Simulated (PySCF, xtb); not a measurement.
B(Cl)(NHMe)(OMe) (C2H7BClNO), SMILES CNB(Cl)OC.

Geometry optimised at B3LYP-D3(BJ)/def2-SVP. One conformer was computed; it need not be the lowest.

The numbers are results of PySCF 2.14.0 with C-PCM-M06-2X/def2-SVP, not measurements.

The values are the electrostatic part of the solvation free energy, E(continuum) − E(gas) at the gas-phase geometry, in a cavity of scaled van der Waals radii (PySCF's table); cavitation and dispersion terms are not included. In vacuum the orbital gap is 10.81 eV. The dipole moment in vacuum is 3.91 D.

Estimate the values in water (ε = 78.36), chloroform (ε = 4.71), ethanol (ε = 24.85). (The exact figures need the calculation; the answer reports its results.)


```json
[
 {"solvent": "water", "ε": "78.36", "ΔG(elec) (kcal/mol)": "-5.8", "dipole (D)": "5.00", "gap (eV)": "11.08"},
 {"solvent": "chloroform", "ε": "4.71", "ΔG(elec) (kcal/mol)": "-4.4", "dipole (D)": "4.74", "gap (eV)": "11.07"},
 {"solvent": "ethanol", "ε": "24.85", "ΔG(elec) (kcal/mol)": "-5.6", "dipole (D)": "4.96", "gap (eV)": "11.09"}
]
```

For comparison, GFN2-xTB/ALPB(water) (xtb, at the GFN2-xTB geometry, all terms of that model) gives -4.6 kcal/mol.
